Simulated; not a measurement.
`CBCBr` and `CB[CH2][SbH2]` differ in one atom or group.

PBE0-D4/def2-TZVP geometries, multiplicity 1. Each molecule was computed in one conformer, which needn't be the lowest.

Elements past krypton have def2 core potentials. Scalar relativity is left out up to krypton.

```tsv
property	`CBCBr`
HOMO energy (ωB97M-V/def2-TZVPP) / eV	-10.44
HOMO energy (PBE/def2-TZVPP) / eV	-6.99
HOMO–LUMO gap (ωB97M-V/def2-TZVPP) / eV	11.37
LUMO energy (ωB97M-V/def2-TZVPP) / eV	0.94
HOMO–LUMO gap (PBE/def2-TZVPP) / eV	5.01
HOMO energy (PBE0/def2-TZVPP) / eV	-8.23
```

Give the same properties after the change, and the shifts. (Estimate.)

Computed: 
| property | `CB[CH2][SbH2]` | shift |
| --- | --- | --- |
| HOMO energy (ωB97M-V/def2-TZVPP) / eV | -9.31 | 1.13 |
| HOMO energy (PBE/def2-TZVPP) / eV | -6.30 | 0.69 |
| HOMO–LUMO gap (ωB97M-V/def2-TZVPP) / eV | 10.26 | -1.11 |
| LUMO energy (ωB97M-V/def2-TZVPP) / eV | 0.95 | 0.01 |
| HOMO–LUMO gap (PBE/def2-TZVPP) / eV | 4.76 | -0.25 |
| HOMO energy (PBE0/def2-TZVPP) / eV | -7.27 | 0.96 |

With PBE0 the HOMO rises by 0.96 eV and the LUMO rises by 0.27 eV, so the gap narrows by about 0.69 eV. PBE moves the HOMO by 0.69 eV and ωB97M-V by 1.13 eV.

Spin–orbit coupling is left out; it splits and shifts lone-pair levels of the heavy atoms by tenths of an eV.

Positive LUMOs are unbound, so they and the gaps depend on the basis.

Wall times of runs on species here (10 to 12 atoms): PBE0-D4/def2-TZVPP single point (2 runs), 2.3 to 2.6 s each; wB97M-V/def2-TZVPP single point (2 runs), 7.5 to 10 s each; PBE0-D4/def2-TZVP relaxation (2 runs), 22 to 46 s each. They ran on 4 threads of Arm Neoverse V1 or Intel Xeon Platinum 8488C. The hosts were shared, so the times are rough. The program was a development build.
